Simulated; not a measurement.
Values are calculated unless marked as measured or tabulated.
Task: Fm2+, 98 electrons, occupied as [Rn] 5f12. Level of theory: scalar-relativistic Kohn-Sham, LDA (Slater exchange, VWN5 correlation), spin-polarised, spherical densities, point nucleus; open shells are filled with parallel spins first (spin-orbit coupling, left out, can overturn this in heavy ions) (a radial shooting solver on a logarithmic mesh with Libxc functionals). Some entries of the table are withheld. Estimate them.

orbital,occ.,eigenvalue (eV),r(max) (bohr)
1s down,1,-142904.6,0.006893
1s up,1,-142904.6,0.006893
2s up,1,-27624.59,0.04217
2s down,1,-27624.57,0.04217
2p up,3,-22153.89,0.03709
2p down,3,-22153.87,0.03709
3s up,1,-7164.262,0.1202
3s down,1,-7163.987,0.1202
3p up,3,-5676.632,0.1254
3p down,3,-5676.343,0.1254
3d up,5,-4561.005,0.1029
3d down,5,-4560.768,0.1029
4s up,1,-1919.610,0.2666
4s down,1,-1919.406,0.2666
4p up,3,-1436.137,0.2896
4p down,3,-1435.948,0.2896
4d up,5,-1011.465,0.2921
4d down,5,-1011.257,0.2921
4f up,7,-581.6463,0.2494
4f down,7,-581.3583,0.2494
5s up,1,-452.6581,0.5420
5s down,1,-451.8212,0.5418
5p up,3,-297.3238,0.6082
5p down,3,-296.2974,0.6079
5d up,5,(1),0.6783
5d down,5,(2),0.6779
6s up,1,-75.7623,1.137
6s down,1,-74.7865,1.138
6p up,3,(3),1.393
6p down,3,(4),1.397
5f up,7,-20.4630,0.8259
5f down,5,-19.3934,0.8260

Result: 
(1) 5d up eigenvalue (eV): -151.8442
(2) 5d down eigenvalue (eV): -150.6914
(3) 6p up eigenvalue (eV): -40.3030
(4) 6p down eigenvalue (eV): -39.6214

Timing: the calculation behind this needed 0.51 s of wall time on one thread (processor not recorded).
